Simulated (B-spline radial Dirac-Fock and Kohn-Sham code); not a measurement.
# X-ray scattering factor of Am³⁺

System: Am³⁺, [Rn] 5f6.

These are calculated numbers from an atomic code on a B-spline grid; the model is relativistic Hartree-Fock (Dirac-Fock) wave functions, averaged over the configuration. f₀ is the Fourier transform of the spherical electron density, S the Waller-Hartree incoherent function, and s = sin θ/λ.

| s (Å⁻¹) | f₀ | S |
| --- | --- | --- |
| 0 | 92.000 | 0.000 |
| 0.07 | 90.229 | 1.851 |
| 0.09 | 89.133 | 2.907 |
| 0.11 | 87.824 | 4.088 |
| 0.14 | 85.541 | 5.968 |
| 0.17 | 82.984 | 7.860 |
| 0.21 | 79.349 | 10.284 |
| 0.26 | 74.760 | 13.138 |
| 0.33 | 68.745 | 16.893 |
| 0.41 | 62.781 | 20.819 |
| 0.51 | 56.578 | 25.123 |
| 0.64 | 49.982 | 30.093 |
| 0.8 | 43.408 | 35.613 |
| 1 | 36.949 | 41.643 |
| 1.25 | 30.715 | 47.747 |
| 1.56 | 24.673 | 53.349 |
| 1.95 | 19.179 | 58.890 |
| 2.44 | 15.191 | 64.759 |
| 3.05 | 12.554 | 70.580 |
| 3.81 | 9.980 | 75.544 |
| 4.76 | 7.303 | 79.514 |
| 5.94 | 5.446 | 82.797 |
| 7.42 | 4.425 | 85.490 |

f₀ starts at the number of electrons, 92, and has fallen to half at s ≈ 0.74 Å⁻¹. The sum of ⟨r²⟩ over the electrons is 50.66 bohr².
